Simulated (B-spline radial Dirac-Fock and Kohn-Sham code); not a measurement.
Calculated with a radial finite-basis atomic code, using independent-particle rates on relativistic LDA orbitals of the hole state (multipoles up to L = 3, Coulomb Auger matrix elements, transition energies from Dirac-Fock). Free neutral atoms.

Question: Order these holes by natural width, smallest first.
A. Pr L2 (2p1/2)
B. Rn M5 (3d5/2)
C. Po L3 (2p3/2)
D. Rh L3 (2p3/2)
E. Bk M5 (3d5/2)

Answer: D (1.97 eV), B (3.07 eV), A (3.51 eV), E (4.29 eV), C (6.44 eV).
